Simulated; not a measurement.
Consider the ligand exchange at the Si–N bond: `OC(=S)N[SiH3]` + `N[SiH](O)S` → `N[SiH](O)S[SiH3]` + `NC(O)=S`.

Computed with an electronic-structure code on PBE0-D4/def2-TZVP structures; ΔE is electronic, products minus reactants. CCSD(T)/CBS is the MP2 limit (def2-TZVPP, def2-QZVPP) plus CCSD(T) − MP2 in def2-TZVPP, frozen cores. DFT in def2-TZVPP. B3LYP here is the variant with VWN-RPA as its local correlation; programs differ in this. One conformer a species, not always the lowest.

(1) Is it downhill or uphill in electronic energy at CCSD(T)/CBS, and by how much? (Estimate.)

(2) What do these levels give: r2SCAN-D4, PBE0-D4, r2SCAN, B3LYP, MP2/def2-TZVPP, SCS-MP2/def2-TZVPP, CCSD/def2-TZVPP, HF/def2-QZVPP, MP2/def2-QZVPP, SCS-MP2/def2-QZVPP, MP2/CBS(def2), CCSD/CBS(def2)? (An estimate is asked.)

Largest T1 diagnostic among the species: 0.016.

Answers

(1) The program gave: Downhill: ΔE = -8.0 kJ/mol.

(2) The calculation gave: r2SCAN-D4 -14.4, PBE0-D4 -16.5, r2SCAN -14.2, B3LYP -8.9, MP2/def2-TZVPP -7.1, SCS-MP2/def2-TZVPP -4.5, CCSD/def2-TZVPP -4.7, HF/def2-QZVPP -6.4, MP2/def2-QZVPP -8.6, SCS-MP2/def2-QZVPP -6.1, MP2/CBS(def2) -10.2, CCSD/CBS(def2) -7.8 kJ/mol.

Wall times of runs on species here (7 to 12 atoms): PBE0-D4/def2-TZVPP single point (4 runs), 2.6 to 4.2 s each; PBE0-D4/def2-TZVP vibrational analysis (3 runs), 78 s to 2.8 min each. They ran on 2 to 4 threads of Arm Neoverse V1 or Arm Neoverse V2. The hosts were shared, and the program was a development build.
